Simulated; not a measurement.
The numbers below are computed, except where a source is named.
All-electron atom: the silicon ion Si3+ in [He] 2s1 2p6 3s2 (not the ground configuration).

Code: a radial shooting solver on a logarithmic mesh with Libxc functionals. Model: non-relativistic Kohn-Sham, LDA (Slater exchange, Perdew-Zunger correlation), spin-polarised, spherical densities, point nucleus; open shells are filled with parallel spins first.

Energy parts (eV):
total: -7643.064
kinetic: 7626.563
electron-nucleus: -17718.746
Hartree: 2934.733
exchange-correlation: -485.615

Orbitals (lengths in bohr, moments of r in powers of bohr; <r^-3> diverges for s and p1/2; r(max) is where P^2 peaks; r(90%) holds 90 % of the orbital's charge):
| orbital | occ. | eigenvalue (eV) | <r^2> | <r^-3> | r(90%) | r(max) |
|---|---|---|---|---|---|---|
| 1s up | 1 | -1839.322 | 0.01685 | - | 0.200 | 0.07315 |
| 1s down | 1 | -1837.252 | 0.01686 | - | 0.200 | 0.07319 |
| 2s up | 1 | -194.1841 | 0.3680 | - | 0.871 | 0.4512 |
| 2s down | 0 | -191.0096 | 0.3714 | - | 0.876 | 0.4518 |
| 2p up | 3 | -152.5016 | 0.3315 | 51.29 | 0.858 | 0.3799 |
| 2p down | 3 | -149.5441 | 0.3351 | 51.18 | 0.864 | 0.3796 |
| 3s up | 1 | -44.0646 | 3.420 | - | 2.56 | 1.535 |
| 3s down | 1 | -43.7440 | 3.462 | - | 2.57 | 1.545 |
| 3p up | 0 | -34.9039 | 4.067 | 5.949 | 2.82 | 1.646 |
| 3p down | 0 | -34.6634 | 4.120 | 5.902 | 2.84 | 1.659 |
| 3d up | 0 | -22.6283 | 5.415 | 0.3928 | 3.34 | 1.790 |
| 3d down | 0 | -22.4477 | 5.530 | 0.3735 | 3.37 | 1.815 |
| 4s up | 0 | -17.0547 | 16.25 | - | 5.43 | 3.635 |
| 4s down | 0 | -16.9716 | 16.39 | - | 5.45 | 3.652 |
| 4f down | 0 | -8.9882 | 25.43 | 0.02337 | 7.04 | 4.066 |
| 4f up | 0 | -8.9845 | 25.45 | 0.02338 | 7.05 | 4.068 |

The highest occupied level is 3s down at -43.744 eV. The configuration is held as typed, so some empty levels lie below it. Virial ratio -V/T = 2.00216. Spin moment in Bohr magnetons: 1. Summed over all electrons, <r^2> = 9.284 bohr^2, which gives a Langevin (diamagnetic) susceptibility term of -7.35 x 10^-6 cm^3/mol. The electron density at the nucleus is 1709 e/bohr^3. The density falls to 0.001 e/bohr^3 at r = 3.15 bohr. The spin density at the nucleus is 61.48 e/bohr^3 (1s 0.75, 2s 60.63, 3s 0.09), a Fermi contact field of 3.22e+03 T.

Timing: the run behind this took 0.07 s of wall time on one thread (processor not recorded).
